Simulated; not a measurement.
Reaction (formal hydrolysis of the In–C bond): `[OH][InH][CH2][SiH3]` + H₂O → `[OH][InH][OH]` + `C[SiH3]`

Computed with an electronic-structure code on PBE0-D4/def2-TZVP structures; ΔE is electronic, products minus reactants. CBS: MP2 limit from def2 TZ/QZ plus the TZ coupled-cluster correction, frozen cores. This one scheme is used for every species. Functionals use def2-TZVPP. Elements past krypton have def2 core potentials. For In outer-core shells are correlated without core-valence functions, which leaves a few kJ/mol of doubt a bond. One conformer a species, not always the lowest.

(1) Is it downhill or uphill in electronic energy at CCSD(T)/CBS, and by how much? (Estimate.)

(2) What do these levels give: PBE0-D4, r2SCANh-D4, r2SCAN0-D4, BHLYP-D4, ωB97X-V, B2PLYP, r2SCANh, r2SCAN0, CAM-B3LYP, CCSD/def2-SVP, HF/def2-QZVPP, CCSD/CBS(def2)? (Best estimate.)

Largest T1 diagnostic among the species: 0.017.

Answers

(1) The calculation gave: Downhill: ΔE = -8.8 kcal/mol.

(2) The calculation gave: PBE0-D4 -8.8, r2SCANh-D4 -10.5, r2SCAN0-D4 -9.7, BHLYP-D4 -10.1, ωB97X-V -11.0, B2PLYP -11.7, r2SCANh -10.9, r2SCAN0 -10.2, CAM-B3LYP -12.9, CCSD/def2-SVP -11.2, HF/def2-QZVPP -13.2, CCSD/CBS(def2) -9.1 kcal/mol.

From PBE to PBE0 (25 % exact exchange), in def2-TZVPP and without D4, ΔE moves by +1.2 kcal/mol. At CCSD(T), def2-SVP lies −2.2 kcal/mol from the extrapolated value and def2-TZVPP −0.1 kcal/mol. The D4 term adds +1.9 kcal/mol with B3LYP and +1.1 kcal/mol with PBE0; it sums over pairs of atoms, weighted by their polarisabilities, and B3LYP, whose exchange is more repulsive, gets the larger term.

B3LYP here is the variant with VWN-RPA as its local correlation; programs differ in this.

Wall times of runs on species here (3 to 11 atoms): PBE0-D4/def2-TZVPP single point (4 runs), 0.2 to 3.5 s each; r2SCANh-D4/def2-TZVPP single point (4 runs), 0.4 to 6 s each; PBE0-D4/def2-TZVP relaxation (4 runs), 0.8 to 66 s each; PBE0-D4/def2-TZVP vibrational analysis (4 runs), 0.8 s to 2.7 min each. They ran on 2 to 4 threads of Arm Neoverse V1 or Arm Neoverse V2 (where recorded). Some hosts were shared with other jobs. The program was a development build.
